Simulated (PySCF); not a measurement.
CH4O4Si.
Cartesian coordinates in Å at the PBE0-D3(BJ)/def2-SVP level; atoms count from 1:
```xyz
10
CH4O4Si angstrom
O      2.001    1.009    0.235
C      1.797   -0.148   -0.035
O      0.612   -0.713   -0.171
Si    -0.918    0.078   -0.065
O     -0.655    1.528    0.648
O     -1.929   -0.868    0.808
H      2.616   -0.878   -0.203
H     -1.444    0.103   -1.439
H      0.289    1.772    0.620
H     -1.865   -0.817    1.767
```

Level of theory: delta-SCF UKS SCAN, pcX-2 on the ionised atom, pcseg-1 elsewhere, spin-free X2C (PySCF 2.14.0). The ground state was rerun for each ionised atom, in the same mixed basis as its hole state.

| ionised atom | basis functions | E(ground) (Eh) | E(ionised) (Eh) |
| --- | --- | --- | --- |
| C2 | 139 | -631.67771 | -620.81171 |
| O1 | 139 | -631.69708 | -611.89853 |
| O3 | 139 | -631.70160 | -611.86894 |
| O5 | 139 | -631.70186 | -611.90300 |
| Si4 | 150 | -631.74764 | -563.79272 |

Problem. What are the 1s binding energies?

Solution. E(ionised) − E(ground), at 27.2114 eV a hartree:

```json
{"atom": "C2", "environment": "carbonyl carbon", "difference (Eh)": "10.86600", "binding energy (eV)": "295.68"}
{"atom": "O1", "environment": "carbonyl oxygen", "difference (Eh)": "19.79855", "binding energy (eV)": "538.75"}
{"atom": "O3", "environment": "oxygen singly bound to a carbonyl carbon", "difference (Eh)": "19.83266", "binding energy (eV)": "539.67"}
{"atom": "O5", "environment": "silanol oxygen", "difference (Eh)": "19.79886", "binding energy (eV)": "538.75"}
{"atom": "Si4", "environment": "oxygen-bound silicon", "difference (Eh)": "67.95492", "binding energy (eV)": "1849.15"}
```

Problem. How much do the ground-state energies differ, and what would follow from using one of them for all holes?

Solution. They run from -631.7476 Eh (core basis on Si4) to -631.6777 Eh (on C2), 0.0699 Eh or 1.90 eV apart, though the state is the same; only basis and grid differ. Pairing the ion of C2 with the ground state of Si4 would put its binding energy 1.90 eV too high.

Only 1s holes are shown. Topologically equivalent atoms share the value of their first member; where this conformer doesn't relate them by symmetry, their own values could differ. One conformer (not necessarily the lowest) at the PBE0-D3(BJ)/def2-SVP geometry, without solvent, vibrations or thermal averaging.

Hardware: an x86-64 server with one thread, shared host. Cost: 68 s.
